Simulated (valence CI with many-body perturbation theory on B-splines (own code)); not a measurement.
# Questions on Fm XXIX

Level of theory: relativistic CI+MBPT: four valence electrons over a frozen Dirac-Fock core [Xe] 4f14, radial functions for each j: 7 s, 7 p, 8 d, 6 f, 4 g, 1 h, with the one-electron correlation potential Σ1, the two-electron term Σ2, the three-electron term Σ3, Breit, model QED; selected CI, second order for the rest, scaled by the run's own slope (own B-spline code, finite nucleus).

The last digits are not significant, and no measured levels were compared; by estimate large intervals hold to a few tenths of a per cent, small ones and those within an open d or f shell to about a per cent. Excitations out of the core, of the other parity, are not computed and may begin above about 98.5 eV (a cautious bound); beyond it only levels of the ground parity were kept, without lifetimes.

Levels are named by their leading jj configuration (3d3/2^4 stands for four electrons in 3d with j = 3/2), which in mixed levels can hold well under half, so a name can repeat and another be missing.

Rates and lifetimes use the calculated energies. Strong lines usually hold to 10 to 20 %, long lifetimes can be off by a factor of two.

(1) What is the ground level?

(2) How well does LS coupling describe the low levels?

(3) Name the longest-lived excited levels whose lifetime is computed, and their main decay.

(4) What is the ionisation energy?

## Answers

(1) (5d3/2^4) J=0, composition 60 % 5d⁴ ³P + 26 % 5d⁴ ⁵D + 14 % 5d⁴ ¹S.

(2) Among the lowest 20 levels the leading LS term, summed over configurations, holds 48 % on average. For single configurations the figures are 48 % in LS and 97 % in jj coupling. Terms mix most in the J = 4 level at 160070 cm⁻¹, where the leading one holds 28 %.

(3) (5d3/2^3 5d5/2) J=3 at 170700 cm⁻¹ lives 75.5 ms, mostly by M1 to (5d3/2^3 5d5/2) J=4. The lifetime of (5d3/2^3 5d5/2) J=4 is too uncertain to give, and may be longer.

(4) 838.45 eV; NIST lists 837 ± 4 eV (theoretical).

The calculation behind this took 2 min of wall time on one thread of Intel Xeon at 2.3 GHz. The host was shared with other jobs, which can slow a run.
